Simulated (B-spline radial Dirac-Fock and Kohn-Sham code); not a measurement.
Magnetic form factor of the 5d shell of Lr³⁴⁺

System: Lr³⁴⁺, configuration [Xe] 4f14 5d1.

Input of the calculation (task.json; shells as n, l, electrons):

```json
{"items": [{
  "Z": 103,
  "q": 34,
  "cfg": [[1, 0, 2], [2, 0, 2], [2, 1, 6], [3, 0, 2], [3, 1, 6], [3, 2, 10], [4, 0, 2], [4, 1, 6], [4, 2, 10], [4, 3, 14], [5, 0, 2], [5, 1, 6], [5, 2, 1]],
  "A": 266,
  "rrms": 5.9465,
  "do": ["scatter"],
  "s": [0.0, 0.05, 0.1, 0.15, 0.2, 0.25, 0.3, 0.35, 0.4, 0.45, 0.5, 0.6, 0.7, 0.8, 0.9, 1.0, 1.1, 1.2, 1.4, 1.6, 1.8, 2.0, 2.5, 3.0, 3.5, 4.0, 5.0, 6.0],
  "pz": [0, 0.1, 0.14, 0.2, 0.28, 0.4, 0.57, 0.81, 1.1, 1.6, 2.3, 3.3, 4.6, 6.6, 9.3, 13.0, 19.0, 26.0, 37.0, 53.0, 75.0],
  "hv_scatter": [1000, 8047.8, 20000, 30000, 50000, 100000, 200000, 500000]
}]}
```

Run with: `python xray_run.py task.json out`

These are calculated numbers from a radial B-spline solver; the model is Dirac-Fock orbitals of the configuration average with a finite nucleus. ⟨j_K⟩ is the integral of the 5d radial density with the spherical Bessel function j_K(4πsr), s = sin θ/λ.

```
s (Å⁻¹)     ⟨j0⟩     ⟨j2⟩    ⟨j4⟩
      0   1.0000   0.0000  0.0000
   0.05   0.9926   0.0030  0.0000
    0.1   0.9705   0.0117  0.0000
   0.15   0.9346   0.0258  0.0002
    0.2   0.8862   0.0445  0.0007
   0.25   0.8271   0.0669  0.0017
    0.3   0.7592   0.0917  0.0033
   0.35   0.6848   0.1178  0.0059
    0.4   0.6063   0.1440  0.0096
   0.45   0.5261   0.1689  0.0145
    0.5   0.4465   0.1915  0.0207
    0.6   0.2970   0.2263  0.0368
    0.7   0.1709   0.2432  0.0570
    0.8   0.0757   0.2409  0.0791
    0.9   0.0131   0.2213  0.1006
      1  -0.0196   0.1888  0.1186
    1.1  -0.0285   0.1491  0.1310
    1.2  -0.0208   0.1078  0.1363
    1.4   0.0162   0.0378  0.1257
    1.6   0.0490  -0.0014  0.0945
```

Radial moments of the shell: ⟨r²⟩ = 0.4053, ⟨r⁴⟩ = 0.2267, ⟨r⁶⟩ = 0.1592 in powers of bohr.
